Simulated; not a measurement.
Neutral seaborgium, configuration [Rn] 5f14 6d4 7s2. Method: Dirac Kohn-Sham, OLYP, spin-unpolarised, spherical densities, finite nucleus; open shells fill j = l - 1/2 first; Fermi nuclear charge, rms radius 5.97 fm (estimated from 0.836 A^(1/3) + 0.57 fm); computed with a radial shooting solver on a logarithmic mesh with Libxc functionals.

Unscreened Slater integrals over Kohn-Sham orbitals (hartree). Large and small components are both included. Empty in this configuration: 6d5/2.

integral,value
"F0(6d3/2,6d3/2)",0.40293
"F2(6d3/2,6d3/2)",0.20467
"F0(6d3/2,7s1/2)",0.33245
"G2(6d3/2,7s1/2)",0.12279
"F0(6d3/2,5f7/2)",0.51993
"F2(6d3/2,5f7/2)",0.14776
"G3(6d3/2,5f7/2)",0.051773
"G5(6d3/2,5f7/2)",0.039954
"F0(6d3/2,5f5/2)",0.52151
"F2(6d3/2,5f5/2)",0.14375
"G1(6d3/2,5f5/2)",0.058781
"G3(6d3/2,5f5/2)",0.047960
"F0(6d3/2,6d5/2)",0.38007
"F2(6d3/2,6d5/2)",0.19033
"G2(6d3/2,6d5/2)",0.18931
"G4(6d3/2,6d5/2)",0.12300
"F0(7s1/2,7s1/2)",0.29695
"F0(7s1/2,5f7/2)",0.38238
"G3(7s1/2,5f7/2)",0.015721
"F0(7s1/2,5f5/2)",0.38308
"G3(7s1/2,5f5/2)",0.014996
"F0(7s1/2,6d5/2)",0.31993
"G2(7s1/2,6d5/2)",0.13176
"F0(5f7/2,5f7/2)",1.0356
"F2(5f7/2,5f7/2)",0.52000
"F4(5f7/2,5f7/2)",0.34292
"F6(5f7/2,5f7/2)",0.25327
"F0(5f7/2,5f5/2)",1.0497
"F2(5f7/2,5f5/2)",0.52712
"F4(5f7/2,5f5/2)",0.34778
"G2(5f7/2,5f5/2)",0.52587
"G4(5f7/2,5f5/2)",0.34710
"G6(5f7/2,5f5/2)",0.25645
"F0(5f7/2,6d5/2)",0.47429
"F2(5f7/2,6d5/2)",0.12208
"F4(5f7/2,6d5/2)",0.058275
"G1(5f7/2,6d5/2)",0.047700
"G3(5f7/2,6d5/2)",0.039065
"G5(5f7/2,6d5/2)",0.030379
"F0(5f5/2,5f5/2)",1.0643
"F2(5f5/2,5f5/2)",0.53503
"F4(5f5/2,5f5/2)",0.35331
"F0(5f5/2,6d5/2)",0.47551
"F2(5f5/2,6d5/2)",0.11852
"F4(5f5/2,6d5/2)",0.055674
"G1(5f5/2,6d5/2)",0.042968
"G3(5f5/2,6d5/2)",0.036055
"G5(5f5/2,6d5/2)",0.028266
"F0(6d5/2,6d5/2)",0.36035
"F2(6d5/2,6d5/2)",0.17983
"F4(6d5/2,6d5/2)",0.11629

Run time: the run behind this took 0.29 s of wall time on one thread (processor not recorded).
